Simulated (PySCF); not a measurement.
First hyperpolarisability: `C(F)=C=C=C=C(F)C(F)(F)F`, C₆HF₅

Cartesian coordinates in Å; atom numbers follow the order of the lines, from 1:
```xyz
12

F     4.3086    0.5424   -0.9352
C     3.5211    0.5093    0.1263
C     2.2559    0.1464    0.0713
C     1.0232   -0.1940    0.0720
C    -0.2119   -0.5305    0.0712
C    -1.4916   -0.8285    0.0591
F    -1.9642   -2.0560    0.2320
C    -2.6033    0.1722   -0.1466
F    -3.3335   -0.1549   -1.2108
F    -3.4147    0.1875    0.9098
F    -2.1167    1.3916   -0.3245
H     4.0268    0.8136    1.0495
```

Method: quadratic response CAM-B3LYP/aug-cc-pVDZ first hyperpolarisability, Taylor convention, gas phase (PySCF 2.14.0). Geometry: PBE0-D3(BJ)/def2-SVP.

(1) Give β for the processes computed.

(2) Which lowest excitations, dipole and polarisabilities go with it?

Answers

(1) In au, Taylor convention; the vector part is βᵢ = ⅓ Σⱼ (βᵢⱼⱼ + βⱼᵢⱼ + βⱼⱼᵢ); β∥ is 3/5 of the vector part along the dipole, the dipole points from − to +:
| process | λ (nm) | β vector norm | β∥ | β HRS | depolarisation ratio |
| --- | --- | --- | --- | --- | --- |
| static β(0;0,0) | ∞ | 316.4 | -187.4 | 123.5 | 6.26 |
| second harmonic β(−2ω;ω,ω) | 1907 | 334.6 | -198.1 | 130.8 | 6.21 |
| Pockels β(−ω;ω,0) | 1907 | 322.2 | -190.9 | – | – |
| second harmonic β(−2ω;ω,ω) | 1064 | 382.5 | -225.9 | 150.0 | 6.06 |
| Pockels β(−ω;ω,0) | 1064 | 335.9 | -198.8 | – | – |

(2) S1 3.58 eV (f = 0.000); S2 3.86 eV (f = 0.000); S3 4.73 eV (f = 0.001); dipole 2.65 D; isotropic α 98.5 au static, 99.1 au at 1907 nm, 100.5 au at 1064 nm, 101.1 au at 953.5 nm, 107.6 au at 532 nm.

Timing: the PySCF run behind this (12 atoms in its input) took 61 s of wall time on one thread of Intel Xeon Platinum 8488C, with a peak memory of 1.1 GiB. The host was shared with other jobs.
